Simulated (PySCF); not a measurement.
Q: Write Cartesian coordinates for Cu(AsH3)(SMe), `C[S][Cu]<-[AsH3]` as optimised with PBE0-D3(BJ)/def2-SVP. (Singlet state.)

A: 
```xyz
10
CH6AsCuS angstrom
Cu     0.2991   -0.7350    0.1228
As     0.3328   -0.8066    2.4157
H      1.0598    0.2611    3.2023
H      0.9336   -1.9985    3.1240
H     -0.9598   -0.7579    3.1997
S      0.3085   -0.7417   -2.0270
C     -0.3570    0.9137   -2.4252
H     -1.3803    1.0569   -2.0463
H     -0.3907    1.0060   -3.5213
H      0.2787    1.7253   -2.0403
```

Orientation and origin are arbitrary. Atoms count from 1 in this order. The 4 heavy atoms lie in one plane (0.002 Å rms). As2 (arsenic bonded to Cu and 3 H) has angles from 96.8° to 120.3°. Cu1 (copper bonded to As and S) is almost linear (angle 177.8°).

Bonds between heavy atoms (Å): Cu1–As2 2.294, Cu1–S6 2.150, S6–C7 1.828.

Computed, not measured: PBE0-D3(BJ)/def2-SVP geometry optimisation, gas phase in PySCF.

Point group: near Cs, missed by 0.19 Å at most; the miss may be what the optimiser left on a soft mode. No PBE0-D3(BJ)/def2-SVP frequencies stand behind this structure, so it isn't proved a minimum.

Time and hardware: the PBE0-D3(BJ)/def2-SVP geometry optimisation behind this (10 atoms in its input) took 63 s of wall time on one thread of Arm Neoverse V1, with a peak memory of 0.51 GiB. The host was shared with other jobs, which can slow a run.
